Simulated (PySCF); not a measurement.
Theory: delta-SCF UKS SCAN, pcX-2 on the ionised atom, pcseg-1 elsewhere, spin-free X2C in PySCF. Geometries: PBE0-D3(BJ)/def2-SVP; isolated species, one conformer each. Values against the vacuum level.

Question: Rank by computed C 1s binding energy, lowest first.
A. C5 in `[SiH3:1][SiH:2]([SiH3:3])[CH:4]1[CH2:5][CH2:6][CH2:7]1`
B. C3 in `[H]/[N:4]=[CH:3]\[GeH2:2][CH3:1]`
C. C1 in `[CH3:1][P:2]1[CH2:3][CH2:4][PH:5](=[Se:6])[CH2:7][CH2:8]1`
D. C7 in `[CH3:1][C:2]([CH3:3])([CH3:4])[CH2:5][CH2:6][C:7](=[O:8])[F:9]`

Answer: A (290.36 eV), C (290.74 eV), B (291.56 eV), D (295.71 eV).

The highest is bonded to F, O (double bond) and C, the lowest to 2 C and 2 H; the range is 5.35 eV.

1 of these hole states is spin-contaminated (⟨S²⟩ 0.87, against 0.75; counted from 0.85) and less certain.

Run times: 4 timed runs behind this (inputs of 11 to 22 atoms) took 43 s to 3.7 min of wall time each, on one thread of various Arm Neoverse and Intel Xeon processors. The hosts were shared with other jobs, which can slow a run.
